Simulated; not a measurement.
The numbers below are computed, except where a source is named.
V I, 23 electrons, occupied as [Ar] 3d3 4s2 (the NIST ground configuration). Level of theory: Dirac Kohn-Sham, AM05, spin-unpolarised, spherical densities, point nucleus; open shells are shared between the two j in proportion to 2j + 1 (a radial shooting solver on a logarithmic mesh with Libxc functionals).

Normalised radial functions P(r) = r R(r) (large component), r in bohr:

r	3s1/2	3d5/2	4p1/2
0.009019	0.1797	0.0001	0.0022
0.01203	0.2216	0.0001	0.0037
0.01592	0.2647	0.0003	0.0061
0.02106	0.3049	0.0006	0.0099
0.02809	0.3337	0.0014	0.0160
0.03716	0.3353	0.0031	0.0250
0.04957	0.2906	0.0067	0.0383
0.06559	0.1831	0.0140	0.0554
0.08748	-0.0030	0.0286	0.0762
0.1157	-0.2404	0.0553	0.0957
0.1531	-0.4747	0.1019	0.1066
0.2043	-0.6023	0.1800	0.0971
0.2703	-0.4970	0.2921	0.0565
0.3605	-0.0985	0.4421	-0.0193
0.4769	0.4699	0.6024	-0.1082
0.6361	0.9781	0.7437	-0.1752
0.8417	1.1428	0.8109	-0.1717
1.114	0.9369	0.7827	-0.0799
1.485	0.5423	0.6656	0.0855
1.965	0.2232	0.5062	0.2662
2.621	0.0587	0.3411	0.4184
3.468	0.0097	0.2039	0.4869
4.626	0.0008	0.0992	0.4492
6.12	0.0000	0.0386	0.3341
8.098	0.0000	0.0110	0.1989
10.8	0.0000	0.0020	0.0892
14.29	0.0000	0.0002	0.0299

3s1/2: eigenvalue -69.888 eV, 2 radial nodes at r = 0.0871, 0.380 bohr, <r> = 0.950 bohr, 90 % of the charge inside 1.42 bohr. 3d5/2: eigenvalue -5.148 eV, 0 radial nodes, <r> = 1.45 bohr, 90 % of the charge inside 2.58 bohr. 4p1/2 (empty): eigenvalue -1.407 eV, 2 radial nodes at r = 0.338, 1.29 bohr, <r> = 4.70 bohr, 90 % of the charge inside 7.41 bohr.

Cost: the calculation behind this took 0.2 s of wall time on one thread of Intel Xeon Platinum 8259CL. The host was shared with other jobs.
